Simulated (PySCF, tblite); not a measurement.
Isomers of C7H13P. Calculated harmonic vibrations of the isolated species, GFN2-xTB (tblite), most abundant isotopes, no scaling. Errors from tens to a few hundred cm⁻¹ against measured bands are possible. Modes of hydrogen on phosphorus can be 10 to 20 % off. One conformer each.

Electronic energies: PBE0/pcSseg-1 single points on the GFN2-xTB geometries (PySCF, gas phase).

| SMILES | electronic energy, lowest = 0 (kcal/mol) |
| --- | --- |
| C/C=C\P1[C@@H](C)[C@@H]1C | 0.0 |
| C=C/P=C\C(C)(C)C | 12.1 |
| C#CPCC(C)(C)C | 21.0 |
| C/C=C/P=C/C(C)C | 1.9 |

Question: How do GFN2-xTB zero-point energies change the relative energies?

Answer: 
```json
{"SMILES": "C/C=C\\P1[C@@H](C)[C@@H]1C", "ZPE (kcal/mol)": "112.0", "of it from modes above 1550 cm⁻¹": "58.3", "electronic (kcal/mol)": "0.0", "with ZPE, lowest = 0 (kcal/mol)": "0.0", "lowest mode (cm⁻¹)": "25", "rings": "1"}
{"SMILES": "C/C=C/P=C/C(C)C", "ZPE (kcal/mol)": "112.0", "of it from modes above 1550 cm⁻¹": "58.4", "electronic (kcal/mol)": "1.9", "with ZPE, lowest = 0 (kcal/mol)": "1.9", "lowest mode (cm⁻¹)": "48", "rings": "0"}
{"SMILES": "C=C/P=C\\C(C)(C)C", "ZPE (kcal/mol)": "112.0", "of it from modes above 1550 cm⁻¹": "58.8", "electronic (kcal/mol)": "12.1", "with ZPE, lowest = 0 (kcal/mol)": "12.1", "lowest mode (cm⁻¹)": "48", "rings": "0"}
{"SMILES": "C#CPCC(C)(C)C", "ZPE (kcal/mol)": "110.4", "of it from modes above 1550 cm⁻¹": "58.4", "electronic (kcal/mol)": "21.0", "with ZPE, lowest = 0 (kcal/mol)": "19.4", "lowest mode (cm⁻¹)": "42", "rings": "0"}
```

The zero-point energies span 1.6 kcal/mol, from `C#CPCC(C)(C)C` to `C/C=C/P=C/C(C)C`. The order is unchanged.

Question: And how do the electronic energies of GFN2-xTB itself compare?

Answer: `C/C=C\P1[C@@H](C)[C@@H]1C` 0.0; `C/C=C/P=C/C(C)C` 4.8; `C=C/P=C\C(C)(C)C` 12.2; `C#CPCC(C)(C)C` 12.3 kcal/mol, lowest = 0. Against the energies above, taken from the same isomer `C/C=C\P1[C@@H](C)[C@@H]1C`, the largest difference is 8.7 kcal/mol.

Question: What do entropy and thermal enthalpy add at 298.15 K and 1 bar (rigid rotor, harmonic oscillator, one conformer each)?

Answer: 
```tsv
SMILES	point group	symmetry number	S (cal/(mol K))	H − H(0) (kcal/mol)	ZPE + H − H(0) − TS (kcal/mol)
C/C=C\P1[C@@H](C)[C@@H]1C	C1	1	101.4	7.32	89.0
C/C=C/P=C/C(C)C	Cs	1	104.4	7.61	88.5
C=C/P=C\C(C)(C)C	C1	1	100.6	7.40	89.4
C#CPCC(C)(C)C	C1	1	101.6	7.51	87.6
```

Wall times with 21 atoms in the input, where recorded: PBE0/pcSseg-1 NMR shielding in PySCF (4 runs), 34 s to 2.3 min each. They ran on one thread of Intel Xeon 6975P-C (where recorded). The times give a sense of scale. Some hosts were shared, so the times are rough.
